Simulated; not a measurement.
Results of a calculation; reference values are marked as such.
All-electron atom: neutral hydrogen in 1s1. Code: a radial shooting solver on a logarithmic mesh with Libxc functionals. Model: scalar-relativistic Kohn-Sham, PBE, spin-polarised, spherical densities, point nucleus; open shells are filled with parallel spins first.

Normalised radial functions P(r) = r R(r), r in bohr:

r         1s up
0.07942  0.1488
0.09246  0.1710
0.1076   0.1959
0.1253   0.2240
0.1459   0.2553
0.1698   0.2899
0.1977   0.3280
0.2302   0.3692
0.2701   0.4157
0.3144   0.4623
0.3661   0.5102
0.4261   0.5581
0.4961   0.6044
0.5775   0.6469
0.6724   0.6830
0.7827   0.7099
0.9112   0.7247
1.061    0.7246
1.235    0.7073
1.438    0.6717
1.674    0.6182
1.948    0.5490
2.268    0.4684
2.641    0.3821
3.074    0.2965
3.579    0.2172
4.166    0.1488
4.85     0.0940
5.646    0.0540

1s up: eigenvalue -7.595 eV, 0 radial nodes, <r> = 1.54 bohr, 90 % of the charge inside 2.78 bohr.

Cost: the calculation behind this needed 0.03 s (wall time) on one thread (processor not recorded).
